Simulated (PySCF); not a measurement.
PySCF input (HF/def2-TZVPD):

```python
from pyscf import gto, scf, dft

mol = gto.M(
    atom='''
    Rb   -0.00000000   -0.00000000   -0.47935972
    F     0.00000000    0.00000000    1.97070106
    ''',
    basis='def2-tzvpd',
    ecp='def2-tzvp',
    charge=-1,
    spin=1,
    symmetry='C2v',
    verbose=4,
)

mf = scf.UHF(mol).density_fit(auxbasis='def2-universal-jkfit')
mf.conv_tol = 1e-9
mf.max_cycle = 100
mf.max_memory = 1500
mf.kernel()
if not mf.converged:
    mf = mf.newton()
    mf.kernel(mf.make_rdm1())
mf.analyze()
```

Output:

```
ECP def2-tzvp not found for  F
PySCF version 2.14.0

[INPUT] verbose = 4
[INPUT] num. atoms = 2
[INPUT] num. electrons = 19
[INPUT] charge = -1
[INPUT] spin (= nelec alpha-beta = 2S) = 1
[INPUT] symmetry C2v subgroup None
[INPUT] Mole.unit = angstrom
[INPUT] Symbol           X                Y                Z      unit          X                Y                Z       unit  Magmom
[INPUT]  1 Rb     0.000000000000   0.000000000000  -0.479359720000 AA    0.000000000000   0.000000000000  -0.905858585948 Bohr   0.0
[INPUT]  2 F      0.000000000000   0.000000000000   1.970701060000 AA    0.000000000000   0.000000000000   3.724085276790 Bohr   0.0

nuclear repulsion = 17.4948125509441
point group symmetry = Coov, use subgroup C2v
symmetry origin: [ 0.00000000e+00  0.00000000e+00 -4.10810029e-09]
symmetry axis x: [1. 0. 0.]
symmetry axis y: [0. 1. 0.]
symmetry axis z: [0. 0. 1.]
num. orbitals of irrep A1 = 34
num. orbitals of irrep A2 = 7
num. orbitals of irrep B1 = 16
num. orbitals of irrep B2 = 16
number of shells = 27
number of NR pGTOs = 98
number of NR cGTOs = 73
basis = def2-tzvpd
ecp = def2-tzvp

******** <class 'pyscf.df.df_jk.DFSymAdaptedUHF'> ********
method = DFSymAdaptedUHF
initial guess = minao
damping factor = 0
level_shift factor = 0
DIIS = <class 'pyscf.scf.diis.CDIIS'>
diis_start_cycle = 1
diis_space = 8
diis_damp = 0
SCF conv_tol = 1e-09
SCF conv_tol_grad = None
SCF max_cycles = 100
direct_scf = False
number electrons alpha = 10  beta = 9
Freeze 0 electrons in irreps []
    19 free electrons in irreps A1 A2 B1 B2
Set gradient conv threshold to 3.16228e-05
******** <class 'pyscf.df.df.DF'> ********
auxbasis = def2-universal-jkfit
init E= -120.114918020925
alpha HOMO (A1) = -0.142680115098138  LUMO (B1) = -0.0358069471095463
beta  HOMO (A1) = -0.737714235682255  LUMO (A1) = -0.142680115098138

WARN: HOMO -0.142680115098138 >= LUMO -0.142680115098138

WARN: alpha-A1 HOMO -0.142680115098138 > system LUMO -0.142680115098138

WARN: beta-A1 LUMO -0.142680115098138 < system HOMO -0.142680115098138

cycle= 1 E= -123.189906072318  delta_E= -3.07  |g|= 0.556  |ddm|= 1.68
[...]
beta  HOMO (B1) = -0.292756332553074  LUMO (A1) = 0.115258761765628
  HOMO = -0.00959947176843  LUMO = 0.107340591427  gap/eV = 3.18210
Extra cycle  E= -123.330351992312  delta_E= -6.85e-12  |g|= 7.52e-07  |ddm|= 2.02e-05
converged SCF energy = -123.330351992312  <S^2> = 0.75006549  2S+1 = 2.0000655
**** SCF Summaries ****
Total Energy =                        -123.330351992312018
Nuclear Repulsion Energy =              17.494812550944147
One-electron Energy =                 -218.917687666078734
Two-electron Energy =                   78.092523122822584
Two-electron Coulomb Energy =           91.794407390886974
DFT Exchange-Correlation Energy =      -13.701884268064390
HOMO-LUMO gap [eV] =                     3.182101200806413
Wave-function symmetry = A1
alpha occupancy for each irrep:     A1   A2   B1   B2
                                     6    0    2    2
beta  occupancy for each irrep:     A1   A2   B1   B2
                                     5    0    2    2
**** MO energy ****
alpha MO #1 (A1 #1), energy= -25.9336777699981 occ= 1
alpha MO #2 (A1 #2), energy= -1.41431254721054 occ= 1
alpha MO #3 (A1 #3), energy= -1.19096877382719 occ= 1
alpha MO #4 (B1 #1), energy= -0.651191539521172 occ= 1
alpha MO #5 (B2 #1), energy= -0.651191539521173 occ= 1
alpha MO #6 (A1 #4), energy= -0.640641078825269 occ= 1
alpha MO #7 (A1 #5), energy= -0.296329235695218 occ= 1
alpha MO #8 (B1 #2), energy= -0.292664263644586 occ= 1
alpha MO #9 (B2 #2), energy= -0.292664263644587 occ= 1
alpha MO #10 (A1 #6), energy= -0.00959947176843201 occ= 1
alpha MO #11 (B1 #3), energy= 0.107340591426718 occ= 0
alpha MO #12 (B2 #3), energy= 0.107340591426718 occ= 0
alpha MO #13 (A1 #7), energy= 0.114502901237206 occ= 0
alpha MO #14 (A1 #8), energy= 0.115296591053542 occ= 0
alpha MO #15 (A2 #1), energy= 0.115296591053498 occ= 0
alpha MO #16 (B1 #4), energy= 0.124278579186896 occ= 0
alpha MO #17 (B2 #4), energy= 0.124278579186894 occ= 0
alpha MO #18 (A1 #9), energy= 0.131322204247067 occ= 0
alpha MO #19 (A1 #10), energy= 0.182839967340223 occ= 0
alpha MO #20 (B1 #5), energy= 0.228974604031693 occ= 0
alpha MO #21 (B2 #5), energy= 0.228974604031688 occ= 0
alpha MO #22 (A1 #11), energy= 0.235635057549276 occ= 0
alpha MO #23 (A1 #12), energy= 0.24280529379559 occ= 0
alpha MO #24 (A2 #2), energy= 0.242805293795562 occ= 0
alpha MO #25 (B1 #6), energy= 0.270117984271386 occ= 0
alpha MO #26 (B2 #6), energy= 0.270117984271381 occ= 0
alpha MO #27 (A1 #13), energy= 0.281404682340003 occ= 0
alpha MO #28 (A1 #14), energy= 0.373395342418775 occ= 0
alpha MO #29 (B1 #7), energy= 0.375049915869648 occ= 0
alpha MO #30 (B2 #7), energy= 0.375049915869643 occ= 0
alpha MO #31 (A1 #15), energy= 0.580904657648812 occ= 0
alpha MO #32 (B1 #8), energy= 0.622276048396894 occ= 0
alpha MO #33 (B2 #8), energy= 0.622276048396892 occ= 0
alpha MO #34 (A1 #16), energy= 0.623497395129049 occ= 0
alpha MO #35 (A2 #3), energy= 0.62349739512911 occ= 0
alpha MO #36 (A1 #17), energy= 0.682847156888982 occ= 0
alpha MO #37 (A1 #18), energy= 0.833877820827011 occ= 0
alpha MO #38 (A2 #4), energy= 0.833877820827055 occ= 0
alpha MO #39 (B1 #9), energy= 0.836100706081914 occ= 0
alpha MO #40 (B2 #9), energy= 0.836100706081911 occ= 0
alpha MO #41 (A1 #19), energy= 0.8517406435536 occ= 0
alpha MO #42 (A1 #20), energy= 0.969142606780622 occ= 0
alpha MO #43 (B1 #10), energy= 0.988464443656202 occ= 0
alpha MO #44 (B2 #10), energy= 0.988464443656202 occ= 0
alpha MO #45 (A1 #21), energy= 1.11245278759252 occ= 0
alpha MO #46 (B1 #11), energy= 1.18324340972056 occ= 0
alpha MO #47 (B2 #11), energy= 1.18324340972056 occ= 0
alpha MO #48 (A1 #22), energy= 1.53977534232679 occ= 0
alpha MO #49 (A1 #23), energy= 1.63858673132554 occ= 0
alpha MO #50 (A1 #24), energy= 2.85582188027095 occ= 0
alpha MO #51 (A2 #5), energy= 2.855821880271 occ= 0
alpha MO #52 (B1 #12), energy= 2.8890133661431 occ= 0
alpha MO #53 (B2 #12), energy= 2.8890133661431 occ= 0
alpha MO #54 (A1 #25), energy= 2.91189246521926 occ= 0
alpha MO #55 (B1 #13), energy= 4.10159982329421 occ= 0
alpha MO #56 (B2 #13), energy= 4.1015998232942 occ= 0
alpha MO #57 (A1 #26), energy= 4.22120113129613 occ= 0
alpha MO #58 (A1 #27), energy= 4.84748087396945 occ= 0
alpha MO #59 (B1 #14), energy= 7.73975594603714 occ= 0
alpha MO #60 (B2 #14), energy= 7.73975594603714 occ= 0
alpha MO #61 (A1 #28), energy= 7.73980103921089 occ= 0
alpha MO #62 (A2 #6), energy= 7.73980103921087 occ= 0
alpha MO #63 (B1 #15), energy= 7.7428979453502 occ= 0
alpha MO #64 (B2 #15), energy= 7.7428979453502 occ= 0
alpha MO #65 (A1 #29), energy= 7.75525200365643 occ= 0
alpha MO #66 (A1 #30), energy= 9.39993549347721 occ= 0
alpha MO #67 (A2 #7), energy= 9.39993549347716 occ= 0
alpha MO #68 (B1 #16), energy= 9.42395251844743 occ= 0
alpha MO #69 (B2 #16), energy= 9.42395251844743 occ= 0
alpha MO #70 (A1 #31), energy= 9.4418050244465 occ= 0
alpha MO #71 (A1 #32), energy= 13.4629096368347 occ= 0
alpha MO #72 (A1 #33), energy= 39.6540344137498 occ= 0
alpha MO #73 (A1 #34), energy= 59.1293437491125 occ= 0
beta  MO #1 (A1 #1), energy= -25.9336296302883 occ= 1
beta  MO #2 (A1 #2), energy= -1.41300684490439 occ= 1
beta  MO #3 (A1 #3), energy= -1.19081211888215 occ= 1
beta  MO #4 (B1 #1), energy= -0.650753190278322 occ= 1
beta  MO #5 (B2 #1), energy= -0.650753190278323 occ= 1
beta  MO #6 (A1 #4), energy= -0.639196806130649 occ= 1
beta  MO #7 (A1 #5), energy= -0.295743785999441 occ= 1
beta  MO #8 (B1 #2), energy= -0.292756332553074 occ= 1
beta  MO #9 (B2 #2), energy= -0.292756332553075 occ= 1
beta  MO #10 (A1 #6), energy= 0.115258761765628 occ= 0
beta  MO #11 (A1 #7), energy= 0.117876298914489 occ= 0
beta  MO #12 (A2 #1), energy= 0.117876298914458 occ= 0
beta  MO #13 (B1 #3), energy= 0.125290814691269 occ= 0
beta  MO #14 (B2 #3), energy= 0.125290814691269 occ= 0
beta  MO #15 (B1 #4), energy= 0.127682658591655 occ= 0
beta  MO #16 (B2 #4), energy= 0.127682658591653 occ= 0
beta  MO #17 (A1 #8), energy= 0.128048400072046 occ= 0
beta  MO #18 (A1 #9), energy= 0.139828317500033 occ= 0
beta  MO #19 (A1 #10), energy= 0.204268244759283 occ= 0
beta  MO #20 (B1 #5), energy= 0.245929131718815 occ= 0
beta  MO #21 (B2 #5), energy= 0.245929131718811 occ= 0
beta  MO #22 (A1 #11), energy= 0.250795155840747 occ= 0
beta  MO #23 (A2 #2), energy= 0.250795155840705 occ= 0
beta  MO #24 (A1 #12), energy= 0.259609401943721 occ= 0
beta  MO #25 (B1 #6), energy= 0.278366090866886 occ= 0
beta  MO #26 (B2 #6), energy= 0.278366090866883 occ= 0
beta  MO #27 (A1 #13), energy= 0.28631209745004 occ= 0
beta  MO #28 (A1 #14), energy= 0.375953065766538 occ= 0
beta  MO #29 (B1 #7), energy= 0.376577003692602 occ= 0
```
